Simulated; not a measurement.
Cost and result for the atomization energy of `C=C[AsH][AsH2]` (10 atoms, 9 bonds).

Z-matrix (Å, degrees):
```
C
C 1 1.326
H 1 1.086 2 121.6
H 1 1.086 2 121.8 3 -179.9
As 2 1.940 1 120.9 3 178.5
H 2 1.086 1 120.6 3 0.0
As 5 2.448 2 99.2 1 -121.6
H 5 1.525 2 95.9 1 146.3
H 7 1.524 5 95.5 2 -24.2
H 7 1.522 5 92.1 2 68.1
```

The species carries charge 0 and has multiplicity 1. Correlated methods include outer-core shells of As, which these sets cover unevenly. Scalar relativity is left out up to krypton. All single points use the PBE0-D4/def2-TZVP geometry. It is one conformer, not always the lowest. Program: an electronic-structure code. All runs use 4 threads of a server CPU on a shared host. Times are those of one run each, without the atoms' runs, and a repeat can differ threefold. Electronic energies, without spin–orbit coupling; frozen cores. CCSD(T)/CBS adds CCSD(T) − MP2 in def2-TZVPP to the MP2 limit, and its time is that of the two runs behind it. T1 = 0.012. With those shells the extrapolation isn't a true limit. HSE06 is the plane-wave form, built on full-range PBE exchange.

CCSD(T)/CBS is a level of theory with its own doubt, some kJ/mol a heavy atom from the limit and from the frozen cores, so smaller differences don't rank the functionals.

| level | functions | wall time |
| --- | --- | --- |
| LDA (SPW92)/def2-TZVPP | 242 | 1.4 s |
| revPBE-D4/def2-TZVPP | 242 | 2.3 s |
| PBE-D4/def2-TZVPP (with forces) | 242 | 2.9 s |
| HSE06-D4/def2-TZVPP | 242 | 4.6 s |
| CAM-B3LYP-D4/def2-TZVPP | 242 | 4.7 s |
| r2SCAN-D4/def2-TZVPP (with forces) | 242 | 6.5 s |
| r2SCANh-D4/def2-TZVPP | 242 | 7 s |
| B97M-V/def2-TZVPP | 242 | 12 s |
| CCSD(T)/def2-SVP | 122 | 13 s |
| ωB97M-V/def2-TZVPP (with forces) | 242 | 15 s |
| MP2/def2-QZVPP | 472 | 32 s |
| CCSD(T)/def2-TZVPP | 242 | 4.5 min |
| CCSD(T)/CBS(def2) | – | 5 min |

(1) What atomization energy does each give, and how far from CCSD(T)/CBS? (An estimate is asked.)

Results:

(1) The calculation gave: 
```json
{"level": "LDA (SPW92)/def2-TZVPP", "atomization (kcal/mol)": "901.7", "difference from CCSD(T)/CBS": "123.3", "per bond": "13.7"}
{"level": "revPBE-D4/def2-TZVPP", "atomization (kcal/mol)": "779.5", "difference from CCSD(T)/CBS": "1.1", "per bond": "0.1"}
{"level": "PBE-D4/def2-TZVPP (with forces)", "atomization (kcal/mol)": "797.6", "difference from CCSD(T)/CBS": "19.2", "per bond": "2.1"}
{"level": "HSE06-D4/def2-TZVPP", "atomization (kcal/mol)": "781.4", "difference from CCSD(T)/CBS": "3.0", "per bond": "0.3"}
{"level": "CAM-B3LYP-D4/def2-TZVPP", "atomization (kcal/mol)": "784.4", "difference from CCSD(T)/CBS": "6.0", "per bond": "0.7"}
{"level": "r2SCAN-D4/def2-TZVPP (with forces)", "atomization (kcal/mol)": "782.2", "difference from CCSD(T)/CBS": "3.8", "per bond": "0.4"}
{"level": "r2SCANh-D4/def2-TZVPP", "atomization (kcal/mol)": "776.8", "difference from CCSD(T)/CBS": "-1.6", "per bond": "-0.2"}
{"level": "B97M-V/def2-TZVPP", "atomization (kcal/mol)": "786.3", "difference from CCSD(T)/CBS": "7.9", "per bond": "0.9"}
{"level": "CCSD(T)/def2-SVP", "atomization (kcal/mol)": "726.0", "difference from CCSD(T)/CBS": "-52.4", "per bond": "-5.8"}
{"level": "ωB97M-V/def2-TZVPP (with forces)", "atomization (kcal/mol)": "779.7", "difference from CCSD(T)/CBS": "1.3", "per bond": "0.2"}
{"level": "MP2/def2-QZVPP", "atomization (kcal/mol)": "768.8", "difference from CCSD(T)/CBS": "-9.6", "per bond": "-1.1"}
{"level": "CCSD(T)/def2-TZVPP", "atomization (kcal/mol)": "758.6", "difference from CCSD(T)/CBS": "-19.8", "per bond": "-2.2"}
{"level": "CCSD(T)/CBS(def2)", "atomization (kcal/mol)": "778.4", "difference from CCSD(T)/CBS": "0.0", "per bond": "0.0"}
```

From PBE to PBE0 (25 % exact exchange), in def2-TZVPP and without D4, the atomization energy moves by −15.3 kcal/mol: exact exchange takes away binding that semilocal exchange gives to molecules. Leaving LDA and LC-ωPBE aside and taking each functional with its dispersion term where it has one, the values spread over 35.2 kcal/mol, from BHLYP-D4 to PBE-D4. LDA lies +110.0 kcal/mol from PBE without D4, its usual overbinding. The D4 term adds +9.6 kcal/mol with B3LYP and +5.0 kcal/mol with PBE0; it sums over pairs of atoms, weighted by their polarisabilities, and B3LYP, whose exchange is more repulsive, gets the larger term.

B3LYP here is the variant with VWN-RPA as its local correlation; programs differ in this.
